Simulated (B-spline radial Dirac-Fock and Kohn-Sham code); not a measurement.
Two-hole binding energies of Pa

System: the Pa atom, configuration [Rn] 5f2 6d1 7s2.

These are calculated numbers from a radial atomic solver; the model is Dirac-Fock ΔSCF + Breit + QED. U is the two-hole binding energy less the two single-hole energies, the effective repulsion of the holes after relaxation. Each two-hole energy is an average over J within one jj subconfiguration.

```
          holes  E(a) (eV)  E(b) (eV)  E(ab) (eV)  U (eV)
           1s⁻²   112598.4   112598.4    227177.7  1980.8
   1s⁻¹ 2p3/2⁻¹   112598.4    16735.4    129772.9   439.1
   1s⁻¹ 3p3/2⁻¹   112598.4     4185.5    116926.1   142.1
        2p1/2⁻²    20318.0    20318.0     41049.8   413.8
2p1/2⁻¹ 2p3/2⁻¹    20318.0    16735.4     37381.4   328.0
        2p3/2⁻²    16735.4    16735.4           ?       ?
   2p1/2⁻¹ 3s⁻¹    20318.0     5377.1     25822.4   127.3
   2s⁻¹ 3d5/2⁻¹    21119.0     3448.1     24693.1   126.0
2p1/2⁻¹ 3d5/2⁻¹    20318.0     3448.1     23895.8   129.7
2p3/2⁻¹ 3d3/2⁻¹    16735.4     3615.2     20485.5   134.9
        3p1/2⁻²     5015.9     5015.9     10132.8   101.0
        3p3/2⁻²     4185.5     4185.5      8452.8    81.7
5p1/2⁻¹ 5p3/2⁻¹      253.0      203.1       474.1    17.9
        5d5/2⁻²      98.05      98.05       211.8    15.7
```

**Question.** Give the missing two-hole energy and U.

**Answer.** E(ab) = 33774.9 eV and U = 304.2 eV.
